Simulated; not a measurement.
# Reading a saddle point

A first-order saddle point of CH5GaO2, singlet, PBE0-D4/def2-TZVP, with one imaginary mode of 583i cm⁻¹:

```xyz
9
angstrom
Ga -0.7600 -1.0907 1.2909
O -0.5146 0.1851 -0.2964
C 0.6561 0.5171 -1.0186
O -0.9403 0.4248 2.0380
H -0.6690 0.7419 0.6334
H -0.6602 -2.5907 1.0112
H 0.5027 1.4543 -1.5589
H 1.5214 0.6299 -0.3562
H 0.8638 -0.2717 -1.7436
```

Basis: def2-TZVPP and def2-QZVPP; cores frozen in the correlated methods. Filled d shells of the heavier atoms are correlated. The def2 sets are not built for correlating such inner shells, so the correlated values are less sure here. Extrapolation: Hartree–Fock as exp(−7.88 √X), correlation as X^−2.97.

Task: Which contacts change along the imaginary mode, and what lies on either side? (A judgement: the text doesn't fix the answer.)

Result: By the calculation: The step is CH₅GaO₂ ([CH3][O][GaH][OH]) → CH₄O ([CH3][OH]) + GaHO ([O][GaH]) (still joined by a long Ga–O bond), with the molecules in contact on both sides. Shortening one way: O2–H5; lengthening the same way: Ga1–O2, O4–H5.
| pair | one side (Å) | saddle (Å) | other side (Å) |
| --- | --- | --- | --- |
| O2–H5 | 2.94 | 1.09 | 0.99 |
| Ga1–O2 | 1.78 | 2.05 | 2.16 |
| O4–H5 | 0.96 | 1.47 | 1.89 |

Task: Which side is lower, and how far does the saddle lie above each? (An estimate is asked for; the value comes from the calculation.)

Result: By the calculation: The side with Ga1–O2, O4–H5 short is lower by 1.912 eV; the saddle lies 2.018 eV above it and 0.106 eV above the other (CCSD(T) at an estimated basis limit (MP2 extrapolated from triple and quadruple zeta, plus CCSD(T) − MP2 in triple zeta); electronic energies).

No T1 diagnostic of these runs exceeds 0.021.

Labels in which every atom is bracketed show which atoms are joined, not bond orders.

For scale, one of the runs: CCSD(T)/def2-TZVPP, 211 basis functions (an equivalent command: `dft run in.yaml --threads 4`). Time: 29 s of wall clock on 4 CPU threads; the host was shared. Peak host memory: 3.4 GiB.
